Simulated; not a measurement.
Values are calculated unless marked as measured or tabulated.
Q: All-electron atom: Md2.5+ in [Rn] 5f11.5 6d1 (fractional occupations, a model configuration). Code: a radial shooting solver on a logarithmic mesh with Libxc functionals. Model: Dirac Kohn-Sham, PBEsol, spin-unpolarised, spherical densities, finite nucleus; open shells are shared between the two j in proportion to 2j + 1; Fermi nuclear charge, rms radius 5.89 fm (estimated from 0.836 A^(1/3) + 0.57 fm).

Spin-orbit splittings of the eigenvalues, e(l+1/2) - e(l-1/2), with zeta = 2 splitting/(2l+1) and mean radii in bohr:

shell  occ.  splitting (eV)  zeta (eV)  <r> j=l-1/2  <r> j=l+1/2
2p        6            6155       4103      0.03878      0.05031
3p        6            1452      968.2       0.1188       0.1395
3d       10           276.9      110.8       0.1196       0.1255
4p        6           396.1      264.1       0.2713       0.3104
4d       10           69.93      27.97       0.3038       0.3149
4f       14           19.55      5.585       0.2971       0.3024
5p        6               ?          ?       0.5720       0.6538
5d       10           15.37      6.148       0.7120       0.7396
5f     11.5           2.318     0.6623        1.010        1.041
6p        6           16.92      11.28        1.340        1.594
6d        1           1.153     0.4612        2.262        2.378

Estimate the 5p splitting.

A: 103.9 eV (zeta = 69.25 eV).

The run behind this took 0.2 s (wall time) on one thread of AMD EPYC 7R43. The host was shared with other jobs, which can slow a run.
